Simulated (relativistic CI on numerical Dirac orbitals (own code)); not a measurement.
Method of calculation: Dirac-Coulomb-Breit CI, orbitals from a KLI potential per configuration, a model potential for QED, unscaled Slater integrals (own radial code, finite nucleus).

The strongest absorption lines from the ground level of an ion, among the configurations computed and to levels below about 1420 eV (vacuum wavelength in nm, gf): 1.5527 (2.6), 1.5590 (3.6), 1.5653 (4.1), 1.5908 (0.15), 1.7353 (0.76), 1.7854 (1.1), 3.2676 (2.6), 3.4140 (0.72).

Which ion is it?
A. Ac55+
B. Md67+
C. Nh79+
D. Bh73+

B. Md67+ has 34 electrons and the ground level 4s2 4p4 3P_2; the strongest line goes to 4s2 4p3 4d 3D°_3. The pattern of lines fixes the number of electrons, and along that sequence the line energies rise steadily with the charge (about as its square where n changes within one kind of shell, about linearly where n is kept but much faster in heavy ions where fine structure, which grows about as Z⁴, sets the gap, and irregularly where shells cross), which fixes Z. Configurations outside the model, such as inner-shell arrays, can give stronger lines. At this charge energies of transitions that change n are usually good to better than 1 %, and those within a shell (Δn = 0) to a few per cent.

LS names give the leading component of a level, which can be under half, so a name can repeat, a term be missing and a line seem to break the LS rules.

Cost: the run behind this took 4.4 s of wall time on one thread of Arm Neoverse N1. The host was shared, so the time is rough.
